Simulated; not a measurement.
Mulliken charges of C2H5AlS, SMILES `[CH2]1C[S][AlH]1` from ωB97M-V/def2-TZVPP (PBE0-D4/def2-TZVP geometry).

| atom | x (Å) | y (Å) | z (Å) | charge (e) |
| --- | --- | --- | --- | --- |
| C1 | -0.438 | 0.462 | -0.539 | -0.411 |
| C2 | 0.695 | -0.587 | -0.564 | -0.103 |
| S3 | 1.068 | -1.093 | 1.191 | -0.221 |
| Al4 | -0.525 | 0.355 | 1.408 | 0.376 |
| H5 | -1.319 | 0.131 | -1.093 | 0.104 |
| H6 | -0.124 | 1.417 | -0.965 | 0.104 |
| H7 | 1.617 | -0.196 | -0.994 | 0.117 |
| H8 | 0.416 | -1.488 | -1.111 | 0.117 |
| H9 | -1.302 | 0.953 | 2.650 | -0.082 |

Question: By hand: the dipole of these point charges (1 e Å = 4.8032 D).

Answer: Σ q r = (-0.130, 0.131, -0.132) e Å, of length 0.227 e Å = 1.09 D.

Question: How does the dipole of the full density compare? (Best estimate.)

Answer: Computed: (-0.233, 0.235, -0.222) e Å, 1.91 D; the point charges give 0.57 times that, at 2° from its direction.

Point charges leave out the atoms' own dipoles, such as those of lone pairs, and Mulliken's split depends on the basis, so the two needn't agree.

Wall-clock times of runs on this molecule (9 atoms): PBE0-D4/def2-TZVPP single point, 4.2 s; B97M-V/def2-TZVPP single point, 14 s; wB97M-V/def2-TZVPP single point, 16 s; PBE0-D4/def2-TZVP relaxation, 27 s; PBE0-D4/def2-TZVP vibrational analysis, 3.3 min. They ran on 2 threads of AMD EPYC 7R13. The hosts were shared, and the program was a development build.
